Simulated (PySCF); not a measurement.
Level of theory: PBE-D3(BJ)/def2-TZVP // CAM-B3LYP-D3(BJ)/def2-SVP run with PySCF 2.14.0. All species are isolated molecules in the gas phase. One relaxed conformer stands for a flexible species; it need not be the lowest. Excitations are Tamm–Dancoff values on a coarser integration grid. The basis has no diffuse functions, so Rydberg states are missing or too high.

Reference species (SMILES): `C[CH2][In]([O]C)[O]C` (neutral, multiplicity 1).

- T1 excitation (TDA) = 3.57 eV
- S1 oscillator strength = 0.000

Changed species: `C[CH2][In]([CH2]C)[O]C` (2 of 3 OCH3 replaced by C2H5; the reference has 1 of 3 OCH3 replaced by C2H5).

**Question.** Predict the effect on the T1 excitation (TDA) and S1 oscillator strength.

**Answer.** the T1 excitation (TDA) rises by 0.06 eV, to 3.63 eV; the S1 oscillator strength is nearly the same.
